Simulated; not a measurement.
Species: Mg4+. Configuration: [He] 2s2 2p4 (the NIST ground configuration). All-electron calculation, Dirac Kohn-Sham, PBE, spin-unpolarised, spherical densities, finite nucleus; open shells fill j = l - 1/2 first; Fermi nuclear charge, rms radius 3.057 fm. Program: a radial shooting solver on a logarithmic mesh with Libxc functionals.

Radial electron density D(r) = 4 pi r^2 rho(r):

r (bohr),D(r) (e/bohr)
0.009362,0.9899
0.01181,1.482
0.01489,2.185
0.01878,3.160
0.02368,4.460
0.02986,6.107
0.03736,7.978
0.04712,10.04
0.05942,11.91
0.07494,13.14
0.0945,13.26
0.1192,12.08
0.1503,9.937
0.1895,7.779
0.239,6.711
0.2991,7.183
0.3771,8.583
0.4756,9.420
0.5998,8.508
0.7564,5.988
0.954,3.138
1.203,1.162
1.517,0.2839
1.913,0.04123
2.394,0.003458
3.019,0.0001211

D(r) has 2 maxima, at r = 0.0859, 0.479 bohr, and minima at 0.249 bohr, inside which lie 2.23 electrons.

The run behind this took 0.05 s (wall time) on one thread (processor not recorded).
